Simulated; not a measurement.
Fr2+, 85 electrons, occupied as [Hg] 6p4 7p1 (not the ground configuration). Method: scalar-relativistic Kohn-Sham, r2SCAN, spin-polarised, spherical densities, finite nucleus; open shells are filled with parallel spins first (spin-orbit coupling, left out, can overturn this in heavy ions); meta-GGA in the generalised Kohn-Sham scheme; Fermi nuclear charge, rms radius 5.6951 fm; computed with a radial shooting solver on a logarithmic mesh with Libxc functionals.

Normalised radial functions P(r) = r R(r), r in bohr:

r	5d up	6s down
0.0007977	0.0000	0.0442
0.0009436	0.0000	0.0495
0.001107	0.0000	0.0551
0.001299	0.0000	0.0611
0.001525	0.0001	0.0675
0.00179	0.0001	0.0742
0.0021	0.0001	0.0811
0.002484	0.0002	0.0885
0.002915	0.0003	0.0952
0.003421	0.0005	0.1016
0.004015	0.0007	0.1070
0.004711	0.0011	0.1109
0.005529	0.0016	0.1129
0.00654	0.0026	0.1118
0.007675	0.0039	0.1070
0.009007	0.0059	0.0974
0.01057	0.0088	0.0823
0.0124	0.0132	0.0609
0.01456	0.0196	0.0328
0.01722	0.0293	-0.0035
0.02021	0.0426	-0.0431
0.02371	0.0612	-0.0849
0.02783	0.0863	-0.1244
0.03265	0.1195	-0.1555
0.03863	0.1640	-0.1711
0.04533	0.2155	-0.1618
0.0532	0.2736	-0.1233
0.06243	0.3334	-0.0550
0.07326	0.3857	0.0362
0.08597	0.4173	0.1338
0.1017	0.4105	0.2151
0.1193	0.3487	0.2419
0.14	0.2225	0.1966
0.1643	0.0348	0.0764
0.1929	-0.1915	-0.0919
0.2263	-0.4125	-0.2530
0.2677	-0.5744	-0.3395
0.3142	-0.6018	-0.2891
0.3687	-0.4711	-0.1048
0.4327	-0.1895	0.1571
0.5077	0.1920	0.3959
0.6006	0.6108	0.5072
0.7048	0.9323	0.4148
0.8271	1.1098	0.1403
0.9707	1.1213	-0.2353
1.139	0.9921	-0.5956
1.337	0.7795	-0.8394
1.581	0.5359	-0.9179
1.856	0.3341	-0.8342
2.178	0.1835	-0.6510
2.555	0.0875	-0.4389
2.999	0.0352	-0.2541
3.519	0.0114	-0.1238
4.163	0.0027	-0.0473
4.885	0.0006	-0.0151
5.733	0.0001	-0.0036
6.728	0.0000	-0.0006
7.895	0.0000	-0.0001
9.265	0.0000	0.0000
10.96	0.0000	0.0000
12.86	0.0000	0.0000
15.09	0.0000	0.0000

5d up: eigenvalue -80.614 eV, 2 radial nodes at r = 0.169, 0.470 bohr, <r> = 1.03 bohr, 90 % of the charge inside 1.52 bohr. 6s down: eigenvalue -48.118 eV, 5 radial nodes at r = 0.0170, 0.0690, 0.177, 0.394, 0.880 bohr, <r> = 1.71 bohr, 90 % of the charge inside 2.44 bohr.

The calculation behind this took 0.28 s on one thread (processor not recorded).
